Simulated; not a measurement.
Results of a calculation; reference values are marked as such.
Task: Coherent X-ray form factor from a spherical all-electron density. Level of theory: scalar-relativistic Kohn-Sham, exchange-only PBE, spin-polarised, spherical densities, finite nucleus; Fermi nuclear charge, rms radius of each element as measured or else 0.836 A^(1/3) + 0.57 fm (a radial shooting solver on a logarithmic mesh with Libxc functionals).

| sin(theta)/lambda (1/angstrom) | f0 (electrons) |
|---|---|
| 0.05 | 106.501 |
| 0.1 | 102.655 |
| 0.15 | 97.695 |
| 0.2 | 92.492 |
| 0.25 | 87.423 |
| 0.3 | 82.610 |
| 0.4 | 73.850 |
| 0.5 | 66.277 |
| 0.6 | 59.848 |
| 0.8 | 49.864 |
| 1 | 42.671 |
| 1.25 | 36.144 |
| 1.5 | 31.152 |
| 2 | 23.312 |

The species is in the configuration that NIST lists as its ground one. Which atom or ion scatters so?

Result: Neutral hassium, [Rn] 5f14 6d6 7s2. Extrapolating in s^2 from the first two rows gives f0(0) = 107.8, near the electron count 108; among species with that count, the fall with angle is slower the higher Z, and the table is that of Z = 108; from so few rows the species is fixed only to a neighbour or two.

Time and hardware: the run behind this took 0.48 s of wall time on one thread (processor not recorded).
